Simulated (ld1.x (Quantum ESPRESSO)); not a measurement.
**PBEsol ultrasoft dataset for Dy (Z = 66), scalar-relativistic all-electron reference.**

The input file (ld1.x (Quantum ESPRESSO) 7.5):

```
&input
   title='Dy', zed=66., rel=1, dft='PBESOL', iswitch=3,
   config='[Xe] 4f10 5d0.5 6s1.5 6p0',
   nld=4, rlderiv=4.50, eminld=-2.0, emaxld=5.0, deld=0.02
 /
 &inputp
   pseudotype=3, tm=.true., lloc=-1, rcloc=2.05,
   nlcc=.false.,
   which_augfun='PSQ', rmatch_augfun=0.95,
   file_pseudopw='Dy.UPF', file_wfcaegen='ae.wfc', file_wfcncgen='nc.wfc', file_beta='beta', file_chi='chi', file_wfcusgen='us.wfc'
 /
8
6S  1  0   1.50   0.00  2.50  2.80  0.0
6S  1  0   0.00   0.10  2.50  2.80  0.0
6P  2  1   0.00   0.00  3.15  4.15  0.0
6P  2  1   0.00   1.00  3.15  4.15  0.0
5D  3  2   0.50   0.00  3.60  4.15  0.0
5D  3  2   0.00   1.70  3.60  4.15  0.0
4F  4  3  10.00   0.00  1.15  1.35  0.0
4F  4  3   0.00   4.95  1.15  1.35  0.0
 &test
   configts(1)='4f10 5d0.5 6s1.5 6p0'
 /
```

Command:

```bash
ld1.x < Dy.in > Dy.out
```

The program printed (shortened: banner, matrices, multipoles, cross overlaps and the repeated all-electron block are left out):

```
[... start of the log left out ...]
      Wfc-us  6S rcutus= 2.816  Estimated cut-off energy=    15.10 Ry
      Wfc-us  6S rcutus= 2.816  Estimated cut-off energy=     5.54 Ry
      Wfc-us  6P rcutus= 4.201  Estimated cut-off energy=     4.11 Ry
      Wfc-us  6P rcutus= 4.201  Estimated cut-off energy=     6.75 Ry
      Wfc-us  5D rcutus= 4.201  Estimated cut-off energy=     6.48 Ry
      Wfc-us  5D rcutus= 4.201  Estimated cut-off energy=     7.61 Ry
      Wfc-us  4F rcutus= 1.364  Estimated cut-off energy=    85.38 Ry
      Wfc-us  4F rcutus= 1.364  Estimated cut-off energy=    76.14 Ry

     Q pseudized with Bessel functions
     Expected ecutrho=     620.4517 due to l1=  2   l2=  3

       Warning: n=1, l=0 expected 0 nodes, found 1
       Setting wfc to zero for this iteration
       (This warning will only be printed once per wavefunction)

       Zero norm: self consistency problem; state:  3 (l=  0, j=0.0)

     ------------------- End of pseudopotential generation -------------------

     Computing logarithmic derivative in   4.50017
       Zero norm: self consistency problem; state:  3 (l=  0, j=0.0)

       Warning: n=4, l=3 expected 0 nodes, found 1
       Setting wfc to zero for this iteration
       (This warning will only be printed once per wavefunction)

       Zero norm: self consistency problem; state:  1 (l=  3, j=0.0)
       Zero norm: self consistency problem; state:  3 (l=  0, j=0.0)

 %%%%%%%%%%%%%%%%%%%%%%%%%%%%%%%%%%%%%%%%%%%%%%%%%%%%%%%%%%%%%%%%%%%%%%%%%%%%%%
     Error in routine chargeps (1):
     negative rho
 %%%%%%%%%%%%%%%%%%%%%%%%%%%%%%%%%%%%%%%%%%%%%%%%%%%%%%%%%%%%%%%%%%%%%%%%%%%%%%

     stopping ...
```

The run stopped because the pseudo-density turned negative during the self-consistent test, most likely because a state had been found with a wrong node count and its wave set to zero before.

The run took about 0.71 s on one core of a shared server CPU.
